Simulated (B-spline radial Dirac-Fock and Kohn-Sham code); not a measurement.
# Cm³²⁺: L3-M23M23 lines in intermediate coupling

System: Cm³²⁺, configuration [Kr] 4d10 4f14 5s2 5p2.

The run's input, task.json:

```json
{"items": [{
  "Z": 96,
  "q": 32,
  "cfg": [[1, 0, 2], [2, 0, 2], [2, 1, 6], [3, 0, 2], [3, 1, 6], [3, 2, 10], [4, 0, 2], [4, 1, 6], [4, 2, 10], [4, 3, 14], [5, 0, 2], [5, 1, 2]],
  "A": 247,
  "rrms": 5.8153,
  "do": ["binding", "quiet", "double"]
}]}
```

Command: `python xray_run.py task.json out`

These are calculated numbers from a radial finite-basis atomic code; the model is Dirac-Fock ΔSCF + Breit + QED. The two-hole levels come from diagonalising the Coulomb interaction among the jj configurations; intensities are independent-particle Coulomb rates. Kinetic energies are from the vacuum level. No correlation. Open outer shells are spectators and are not coupled to the holes.

```tsv
kinetic energy (eV)	J	leading jj holes (weight)	leading LS term (weight)
5987.6	0	M2M2 (1.00)	³P0 (0.66)
7106.9	2	M2M3 (1.00)	¹D2 (0.67)
7119.9	1	M2M3 (1.00)	³P1 (1.00)
8199.2	0	M3M3 (1.00)	¹S0 (0.66)
8225.2	2	M3M3 (1.00)	³P2 (0.67)
```

The intensity is shared as follows: 8225.2 eV 39.7 %, 7106.9 eV 33.4 %, 7119.9 eV 14.6 %, 8199.2 eV 12.3 %, 5987.6 eV 0.0 %.

The strongest line, by its leading LS label ³P2, lies at 8225.2 eV. The mean weight of the leading component is 1.00 in jj and 0.73 in LS coupling, so jj labels describe these levels better.
